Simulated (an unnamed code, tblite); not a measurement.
Species of one formula, K₄N₄H₈ (singlet), each relaxed with PBE0-D4/def2-SVP in the unnamed code.

The xTB rows come from tblite. Correlated methods freeze 24 core orbitals; core or outer-core shells of K are correlated, in sets that lack core-valence functions.

Other spin states weren't relaxed.

A:

Cartesian coordinates in Å:
```
K 0.906 0.646 -1.922
K -1.909 -0.966 -0.597
K -0.602 1.493 1.530
K 1.605 -1.174 0.989
N 0.508 -1.967 -1.383
N -1.477 1.658 -1.052
N 1.919 1.457 0.481
N -0.949 -1.148 1.954
H 0.264 -2.875 -0.961
H 0.893 -2.290 -2.279
H -2.394 1.812 -1.490
H -1.092 2.611 -1.117
H 1.808 2.440 0.191
H 2.864 1.501 0.883
H -1.363 -1.023 2.887
H -0.981 -2.176 1.887
```

B:

```xyz
16

K    -1.374   -2.111   -2.017
K    -0.048    2.257   -2.347
K     1.338    2.128    2.034
K     0.037   -2.250    2.350
N    -1.318    0.166   -3.398
N     1.251    3.383   -0.314
N     0.898   -0.026    3.535
N    -0.836   -3.519    0.178
H    -2.282    0.440   -3.634
H    -0.936   -0.022   -4.335
H     0.885    4.334   -0.170
H     2.214    3.590   -0.612
H     0.250    0.216    4.298
H     1.751   -0.245    4.070
H    -0.166   -4.263   -0.064
H    -1.663   -4.079    0.427
```

Question: Estimate which lies lowest at each level, and how far above it the others are (kcal/mol).

Answer: 
```tsv
level	A	B
GFN1-xTB	0.0	33.9
GFN2-xTB	18.3	0.0
HF/STO-3G	9.4	0.0
HF/def2-TZVP	0.0	18.3
PBE-D4/def2-SVP	0.0	25.6
PBE-D4/def2-TZVP	0.0	24.1
BLYP-D4/def2-TZVP	0.0	23.9
r2SCAN-D4/def2-TZVP	0.0	29.2
PBE0-D4/def2-SVP	0.0	26.0
PBE0-D4/def2-TZVP	0.0	24.7
r2SCAN0-D4/def2-TZVP	0.0	28.2
PBE-QIDH/def2-TZVP	0.0	24.7
RPA@PBE/def2-TZVP	0.0	27.1
MP2/def2-TZVP	0.0	27.7
```
Point groups (tolerance 0.1 Å): A D2d, B not assigned.

Run times (inputs of 16 atoms), wall time on Intel Xeon 6975P-C: r2SCAN0-D4/def2-TZVP single point in the unnamed code (2 runs), 8.5 to 9.5 s each on 4 threads. The times give a sense of scale. The hosts were shared, so the times are rough. The unnamed code was a development build.
